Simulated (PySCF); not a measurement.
C₅H₁₀NOSi (doublet state).
Cartesian coordinates in Å at the GFN2-xTB level; atoms count from 1:
```xyz
18
C5H10NOSi angstrom
C      3.5469    0.9414    0.7067
N      2.4420    0.5358    0.4262
Si     1.1713    0.2777   -0.7172
C     -0.3207    1.3179   -0.1822
C     -1.5871    0.5182   -0.4873
C     -1.5263   -0.8825    0.1184
C     -0.5082   -1.7701   -0.5885
O      0.8012   -1.2835   -0.4871
H      4.3303    1.3754    0.0978
H      1.5066    0.4986   -2.1300
H     -0.3696    2.2815   -0.6875
H     -0.2816    1.5245    0.8886
H     -1.7166    0.4336   -1.5700
H     -2.4627    1.0422   -0.0933
H     -1.2492   -0.8063    1.1718
H     -2.5039   -1.3641    0.0508
H     -0.7753   -1.8631   -1.6494
H     -0.5058   -2.7710   -0.1445
```

The hyperfine couplings belong to this conformer and change with its torsions.

The species is `[H]/[C]=N\[Si@@H]1CCCCO1` [radical].

Method: UKS B3LYP, pcH-1 on C H N O Si, non-relativistic, mean-field spin-orbit, GIAO (PySCF). Geometry: GFN2-xTB, one conformer, isolated molecule. The geometry wasn't refined by DFT: couplings that depend on bond lengths, twists or pyramidal angles can differ widely from those at the functional's own minimum. The SCF solution wasn't tested for stability.

Problem. Give the principal g shifts and their parts.

Solution. 
```json
{"Δg (ppm)": "relativistic mass correction", "1": "-172", "2": "-172", "3": "-172"}
{"Δg (ppm)": "gauge correction", "1": "19", "2": "21", "3": "-40"}
{"Δg (ppm)": "orbital Zeeman/spin–orbit", "1": "-3838", "2": "-65", "3": "1012"}
{"Δg (ppm)": "total", "1": "-3992", "2": "-216", "3": "800"}
```

So g = 1.99833, 2.00210, 2.00312 and g_iso = 2.00118; the tensor is rhombic: the two nearest values differ by 21 % of g3 − g1. Axes: g1 points within 8° of the C1–N2 bond.

Problem. What are the electron Larmor frequencies g μB B/h along the three axes at 330 mT?

Solution. 9.2298, 9.2472, 9.2519 GHz for g1, g2 and g3, a range of 22.1 MHz.

Problem. What effective moment and Curie constant follow for a powder?

Solution. With the mean of g² = 4.0047 and S(S+1) = 0.75: μ_eff = √(⟨g²⟩S(S+1)) = 1.733 μB and χT = 0.12505·⟨g²⟩·S(S+1) = 0.376 cm³ K/mol (cgs; spin-Hamiltonian part alone).

Problem. At 9.688 GHz, how far is the centre of the isotropic spectrum from where a free electron (g = 2.002319) resonates?

Solution. B = hν/(g μB) with μB/h = 13.99624 MHz/mT gives 345.69 mT for the free electron and 345.89 mT at g_iso, 0.20 mT higher.

Problem. In a frozen sample, at which fields do the three g values resonate at 9.5, 34, 94 and 263 GHz (hyperfine left aside), and which band first spreads them over more than twice a line width of 1.0 mT?

Solution. 
```
band    GHz  B(g3) mT  B(g2) mT  B(g1) mT  spread mT
   X    9.5    338.85    339.02    339.66       0.81
   Q   34.0   1212.72   1213.34   1215.63       2.91
   W   94.0   3352.81   3354.52   3360.85       8.04
   J  263.0   9380.74   9385.51   9403.24      22.50
```

The spread grows in proportion to the frequency. Q band is the first where it exceeds 2.0 mT.

The Mulliken spin populations are largest on C1 (+0.62), N2 (+0.19), H9 (+0.10) and Si3 (+0.07).

The HOMO–LUMO gaps are 3.97 eV among the α and 5.98 eV among the β orbitals.

Run time: the PySCF run behind this (18 atoms in its input) took 2.2 min of wall time on one thread of Arm Neoverse V2, with a peak memory of 1.1 GiB. The host was shared with other jobs, which can slow a run.
